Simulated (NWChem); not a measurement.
System meant: C$_{2}$H$_{9}$BS; SMILES of its parts CBC.S

NWChem input:

```
start job
memory heap 200 mb stack 900 mb global 1100 mb
geometry units angstroms noautoz
  B     -0.004255    -0.646132     0.468793
  H      0.002557    -0.483178     1.694681
  C      1.369686    -1.229603    -0.137635
  H      1.436516    -2.298384     0.163846
  H      2.293287    -0.743677     0.241706
  H      1.407693    -1.221651    -1.249810
  C     -1.382353    -1.193648    -0.149886
  H     -1.485311    -2.266364     0.127832
  H     -1.412281    -1.159199    -1.262133
  H     -2.294824    -0.687441     0.232682
  S      0.112594     1.403562     0.006175
  H     -0.128802     1.413735    -1.340832
  H     -1.162515     1.806390     0.280623
end
basis spherical
  * library def2-svp
end
dft
  odft
  mult 2
  xc b3lyp
  iterations 150
  mulliken
end
task dft energy
```

End of the output:

```
 Summary of "ao basis" -> "" (spherical)
 ------------------------------------------------------------------------------
       Tag                 Description            Shells   Functions and Types
 ---------------- ------------------------------  ------  ---------------------
 *                          def2-svp                  on all atoms

                                 NWChem DFT Module
                                 -----------------

 Summary of "ao basis" -> "ao basis" (spherical)
 ------------------------------------------------------------------------------
       Tag                 Description            Shells   Functions and Types
 ---------------- ------------------------------  ------  ---------------------
 B                          def2-svp                 6       14   3s2p1d
 H                          def2-svp                 3        5   2s1p
 C                          def2-svp                 6       14   3s2p1d
 S                          def2-svp                 8       18   4s3p1d

 Summary of "ao basis" -> "ao basis" (spherical)
 ------------------------------------------------------------------------------
       Tag                 Description            Shells   Functions and Types
 ---------------- ------------------------------  ------  ---------------------
 B                          def2-svp                 6       14   3s2p1d
 H                          def2-svp                 3        5   2s1p
 C                          def2-svp                 6       14   3s2p1d
 S                          def2-svp                 8       18   4s3p1d

  number of electrons :                   42
  multiplicity        :                    2
 ------------------------------------------------------------------------
  no. of electrons and multiplicity not compatible                  42
 ------------------------------------------------------------------------
 ------------------------------------------------------------------------
  current input line :
    28: task dft energy
 ------------------------------------------------------------------------
 ------------------------------------------------------------------------
 There is an error in the input file
 ------------------------------------------------------------------------
 For more information see the NWChem manual at https://nwchemgit.github.io

0: no. of electrons and multiplicity not compatible:Received an Error in Communication
```

Q: Find the fault in this run and fix the input.

A: The input was rejected before any calculation. Cause: the multiplicity doesn't fit the number of electrons (an even count wants an odd multiplicity, and the reverse). This input runs:
```
start job
memory heap 200 mb stack 900 mb global 1100 mb
geometry units angstroms noautoz
  B     -0.004255    -0.646132     0.468793
  H      0.002557    -0.483178     1.694681
  C      1.369686    -1.229603    -0.137635
  H      1.436516    -2.298384     0.163846
  H      2.293287    -0.743677     0.241706
  H      1.407693    -1.221651    -1.249810
  C     -1.382353    -1.193648    -0.149886
  H     -1.485311    -2.266364     0.127832
  H     -1.412281    -1.159199    -1.262133
  H     -2.294824    -0.687441     0.232682
  S      0.112594     1.403562     0.006175
  H     -0.128802     1.413735    -1.340832
  H     -1.162515     1.806390     0.280623
end
basis spherical
  * library def2-svp
end
dft
  xc b3lyp
  iterations 150
  mulliken
end
task dft energy
```
It converges to -504.48718 Ha (B3LYP/def2-SVP).
